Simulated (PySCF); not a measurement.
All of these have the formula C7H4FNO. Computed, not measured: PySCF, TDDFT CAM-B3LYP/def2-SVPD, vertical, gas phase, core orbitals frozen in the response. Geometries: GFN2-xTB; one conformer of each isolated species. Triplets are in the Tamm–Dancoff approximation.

A. `CC#C/C(F)=C(\C#N)C=O`
B. `Fc1cccc2oncc12`
C. `C#CC(=C)c1conc1F`
D. `N#C[C@@]12C=C[C@@H]1[C@H](F)C2=O`

Lowest singlet levels (six at most, fewer where fewer were computed) with oscillator strengths:

1. 3.95 eV (f 0.004); 5.94 eV (f 0.010); 6.14 eV (f 0.027); 6.86 eV (f 0.011); 6.95 eV (f 0.029); 6.98 eV (f 0.035); T1 3.41 eV
2. 5.48 eV (f 0.320); 5.66 eV (f 0.000); 6.04 eV (f 0.041); 6.15 eV (f 0.097); 6.35 eV (f 0.000); 6.74 eV (f 0.006); T1 3.17 eV
3. 5.12 eV (f 0.041); 5.61 eV (f 0.115); 6.21 eV (f 0.006); 6.64 eV (f 0.558); 6.92 eV (f 0.311); 7.06 eV (f 0.001); T1 3.68 eV
4. 3.64 eV (f 0.000); 4.60 eV (f 0.517); 4.64 eV (f 0.000); 5.86 eV (f 0.000); 6.00 eV (f 0.000); 6.09 eV (f 0.035); T1 2.71 eV

Question: Which spectrum belongs to which structure?

Answer: 1 = D, 2 = C, 3 = B, 4 = A.
- A: S1 at 3.64 eV, HOMO-1→LUMO (84%), HOMO-1→LUMO+2 (13%); Löwdin shares by element: HOMO carbon 50% or more, nitrogen 12% (atoms not listed hold the other 38%); LUMO carbon 50% or more, oxygen 12% (atoms not listed hold the other 37%); HOMO -9.19 and LUMO -2.11 eV; point group Cs, 4 of its 6 listed states under f = 0.0005.
- B: S1 at 5.12 eV, HOMO→LUMO (54%), HOMO-1→LUMO (25%), HOMO→LUMO+1 (11%); Löwdin shares by element: HOMO carbon 50% or more, oxygen 10% (atoms not listed hold the other 40%); LUMO carbon 39% or more, nitrogen 19% (atoms not listed hold the other 41%); HOMO -8.59 and LUMO -0.49 eV; point group Cs.
- C: S1 at 5.48 eV, HOMO→LUMO (89%); Löwdin shares by element: HOMO carbon 65% or more (atoms not listed hold the other 35%); LUMO carbon 67% or more (atoms not listed hold the other 33%); HOMO -8.52 and LUMO -0.59 eV; point group Cs, 2 of its 6 listed states under f = 0.0005.
- D: S1 at 3.95 eV, HOMO→LUMO (85%); Löwdin shares by element: HOMO carbon 33% or more, oxygen 30% (atoms not listed hold the other 37%); LUMO carbon 47% or more, oxygen 28% (atoms not listed hold the other 25%); HOMO -9.24 and LUMO -0.90 eV.

Time and hardware: 4 timed runs behind this (TDDFT CAM-B3LYP/def2-SVPD; inputs of 14 atoms) took 1.8 to 1.9 min of wall time each, on one thread (processor not recorded).
